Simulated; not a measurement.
# Redistribution: CBr2Cl2 + C2H4Br2 → CHBrCl2 + C2H3Br3

Species: CBr2Cl2 (dibromodichloromethane) `ClC(Cl)(Br)Br`, singlet; C2H4Br2 (1,1-dibromoethane) `CC(Br)Br`, singlet; CHBrCl2 (bromodichloromethane) `ClC(Cl)Br`, singlet; C2H3Br3 (1,1,1-tribromoethane) `CC(Br)(Br)Br`, singlet. The partners trade Br for H; both sit on C, so the bond types are kept.

Shapes, held fixed at every level: PBE0-D4/def2-TZVP. Programs: an electronic-structure code. The zero-point and thermal change to 298 K, harmonic and unscaled (PBE0-D4/def2-TZVP), is +0.7 kJ/mol.

```tsv
level	kind	ΔH(298 K) (kJ/mol)	less CCSD(T)/def2-TZVPP
HF/def2-SVP	Hartree–Fock	-16.9	-0.7
wB97M-V/def2-TZVPP	range-separated hybrid	-13.6	+2.6
wB97X-V/def2-TZVPP	range-separated hybrid	-14.2	+2.0
B2PLYP/def2-TZVPP	double hybrid	-14.0	+2.2
MP2/def2-SVP	perturbation theory	-13.8	+2.4
CCSD/def2-TZVPP	coupled cluster or CI	-16.6	-0.4
CCSD(T)/def2-TZVPP	coupled cluster or CI	-16.2	0.0
```

The highest level, CCSD(T)/def2-TZVPP, gives ΔH(298 K) = -16.2 kJ/mol; the levels span -16.9 to -13.6. The column of differences is taken from that level and isn't an error. No measured value is set beside it here. Relativity is left out for Br. Outer-core shells of Br are correlated in most correlated rows, in sets that cover them unevenly.

Timing: 24 timed runs behind this (inputs of 5 to 8 atoms) needed 1.5 s to 2.3 min of wall time each (median 13 s), on 2 to 4 threads of various AMD EPYC and Arm Neoverse processors (where recorded), plus one NVIDIA H100 GPU for 3 of the runs. Some hosts and some GPUs were shared, and the program was a development build.
